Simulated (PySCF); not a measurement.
Predicted microwave data (CAM-B3LYP/def2-SVPD in PySCF (dipole) on a GFN2-xTB geometry, gas phase) for one isomer of C5H10N2Si:

| Item | Value |
| --- | --- |
| Rotational constants | A = 2264, B = 1284, C = 1034 MHz |
| Dipole components | \|μa\| = 0.04 D, \|μb\| = 0.81 D, \|μc\| = 0.81 D |
| Inertial defect | -128.24 u·Å² |
| κ | -0.59 |

Problem. Which structure is it? (One computed conformer of each.)
A. `[CH3:1][C:2]#[C:3][C@H:4]1[CH2:5][NH:6][SiH2:7][NH:8]1` with C3–C4–C5–N6 85°, C4–C5–N6–Si7 28°, C5–N6–Si7–N8 -9°, N6–Si7–N8–C4 -14°
B. `[H]/[N:6]=[CH:5]/[C@@:3]([C:2]#[CH:1])([CH3:4])[NH:7][SiH3:8]` with C2–C3–C5–N6 -105°, C2–C3–N7–Si8 -171°
C. `[CH3:1][CH2:2][CH2:3]/[C:4]([C:5]#[N:6])=[N:7]/[SiH3:8]` with C1–C2–C3–C4 -63°, C2–C3–C4–C5 -57°

Solution. B. It is [H]/N=C/[C@](C)(C#C)N[SiH3], an asymmetric top, point group C1. The candidates at the same level (rigid rotor, commonest isotopes):

| SMILES | A (MHz) | B (MHz) | C (MHz) | μa (D) | μb (D) | μc (D) | Δ (u·Å²) | point group | rotor |
| --- | --- | --- | --- | --- | --- | --- | --- | --- | --- |
| CCC/C(C#N)=N/[SiH3] | 2388 | 1054 | 866.6 | 1.04 | 2.04 | 0.77 | -108.00 | C1 | asymmetric top |
| [H]/N=C/[C@](C)(C#C)N[SiH3] | 2264 | 1284 | 1034 | 0.04 | 0.81 | 0.81 | -128.24 | C1 | asymmetric top |
| CC#C[C@H]1CN[SiH2]N1 | 3275 | 992.3 | 943.0 | 0.63 | 0.27 | 0.24 | -127.68 | C1 | near-prolate asymmetric top |

`CCC/C(C#N)=N/[SiH3]` has B 18 % too low; `CC#C[C@H]1CN[SiH2]N1` has A 45 % too high. No structure here is proved a minimum.

Time and hardware: 3 timed runs behind this (TDDFT CAM-B3LYP/def2-SVPD; inputs of 18 atoms) needed 1.9 to 2.9 min of wall time each, on one thread of various Arm Neoverse and Intel Xeon processors. The hosts were shared, so the times are rough.
